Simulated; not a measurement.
Calculated with an electronic-structure code (gas phase, PBE0-D4/def2-TZVP geometries, no zero-point term in ΔE). CBS: MP2 limit from def2 TZ/QZ plus the TZ coupled-cluster correction, frozen cores. DFT in def2-TZVPP. Each species was taken in one conformer, which may not be the lowest. Close contacts that the SMILES don't draw, and that count in the energies: S···B 2.10 Å in `BC[SiH2]SC`.

Reaction (isomerisation): `BC[SiH2]SC` → `CBC[SiH2]S`

`BC[SiH2]SC`:

Z-matrix (Å, degrees):
```
B
Si 1 2.481
S 1 2.103 2 56.5
C 1 1.639 2 47.6 3 151.0
H 1 1.204 2 143.1 3 67.4
H 1 1.208 2 99.9 3 -95.1
H 2 1.490 1 143.7 3 -71.0
H 2 1.482 1 105.6 3 97.7
C 3 1.810 1 101.3 2 96.0
H 4 1.091 1 114.0 2 118.3
H 4 1.092 1 114.1 2 -115.8
H 9 1.089 3 109.8 1 -155.3
H 9 1.089 3 107.1 1 85.5
H 9 1.089 3 110.9 1 -33.2
```

`CBC[SiH2]S`:

Z-matrix (Å, degrees):
```
C
B 1 1.559
H 1 1.098 2 108.2
H 1 1.095 2 110.8 3 -114.4
H 1 1.092 2 115.5 3 121.1
C 2 1.552 1 123.0 3 -117.0
H 2 1.202 1 118.3 3 63.8
Si 6 1.878 2 106.8 1 -80.8
H 6 1.097 2 113.5 1 33.1
H 6 1.093 2 114.7 1 160.2
S 8 2.145 6 112.4 2 -38.3
H 8 1.487 6 110.1 2 -162.4
H 8 1.484 6 110.9 2 76.4
H 11 1.344 8 94.9 6 -54.9
```

| level | ΔE (kcal/mol) |
| --- | --- |
| CAM-B3LYP-D4 | -17.5 |
| CCSD/CBS(def2) | -17.2 |

**Question.** What does CCSD(T)/CBS give? (Estimate.)

**Answer.** The calculation gave: -15.2 kcal/mol. The listed levels differ from it by -2.3, -2.0 kcal/mol.

Largest T1 diagnostic among the species: 0.011.

From BLYP to BHLYP (50 % exact exchange), in def2-TZVPP and without D4, ΔE moves by −2.4 kcal/mol. In def2-TZVPP, CCSD(T) changes the Hartree–Fock value by +10.8 kcal/mol (the triples alone add +2.0 kcal/mol) and MP2 changes it by +12.6 kcal/mol.

CCSD(T)/CBS has its own doubt, a few kJ/mol and more with outer-core shells, so smaller differences from it don't rank the levels.

Wall-clock times of runs on species here (14 atoms): PBE0-D4/def2-TZVPP single point (2 runs), 3.7 to 5.5 s each; CAM-B3LYP-D4/def2-TZVPP single point (2 runs), 4.9 to 6 s each; B3LYP-D4/def2-TZVPP single point (2 runs), 6.5 to 8.5 s each; PBE0-D4/def2-TZVP relaxation (2 runs), 30 to 69 s each; PBE0-D4/def2-TZVP vibrational analysis (2 runs), 3.3 to 4.5 min each; CCSD(T)/def2-TZVPP single point (2 runs), 7 to 17 min each. They ran on 4 threads of Arm Neoverse V2 or Intel Xeon Platinum 8488C. The hosts were shared with other jobs. The program was a development build.
